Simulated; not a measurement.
One change: `C[N](C)[SnH2][OH]` becomes `[Li][N](C)C`.

PBE0-D4/def2-TZVP geometries, multiplicity 1. Each molecule was computed in one conformer, which needn't be the lowest.

Elements past krypton have def2 core potentials.

| property | `C[N](C)[SnH2][OH]` |
| --- | --- |
| HOMO energy (ωB97M-V/def2-TZVPP) / eV | -8.49 |
| LUMO energy (B3LYP/def2-TZVPP) / eV | -0.46 |
| HOMO energy (PBE/def2-TZVPP) / eV | -4.91 |
| size of the dipole moment (PBE/def2-TZVPP) / D | 1.76 |
| size of the dipole moment (B3LYP/def2-TZVPP) / D | 1.87 |
| HOMO–LUMO gap (ωB97M-V/def2-TZVPP) / eV | 9.73 |

Q: What does the change do to each property? (An estimate is asked.)

A: The calculation gave: 
```csv
property,`[Li][N](C)C`,shift
HOMO energy (ωB97M-V/def2-TZVPP) / eV,-6.36,2.13
LUMO energy (B3LYP/def2-TZVPP) / eV,-1.31,-0.85
HOMO energy (PBE/def2-TZVPP) / eV,-2.99,1.92
size of the dipole moment (PBE/def2-TZVPP) / D,5.44,3.68
size of the dipole moment (B3LYP/def2-TZVPP) / D,5.53,3.66
HOMO–LUMO gap (ωB97M-V/def2-TZVPP) / eV,5.87,-3.86
```

With PBE0 the HOMO rises by 2.10 eV and the LUMO falls by 0.88 eV, so the gap narrows by about 2.98 eV. PBE moves the HOMO by 1.92 eV and ωB97M-V by 2.13 eV. Dipoles are sizes alone; their direction can turn.

B3LYP here is the variant with VWN-RPA as its local correlation; programs differ in this.

Positive LUMOs are unbound, so they and the gaps depend on the basis.

Wall times of runs on species here (10 to 14 atoms): PBE0-D4/def2-TZVPP single point (2 runs), 1.7 to 1.8 s each on 2 threads, plus one NVIDIA H100 GPU for one of the runs; PBE0-D4/def2-TZVP vibrational analysis, 63 s on 2 threads. The processor was AMD EPYC 7R13 (where recorded). Some hosts and some GPUs were shared, so the times are rough. The program was a development build.
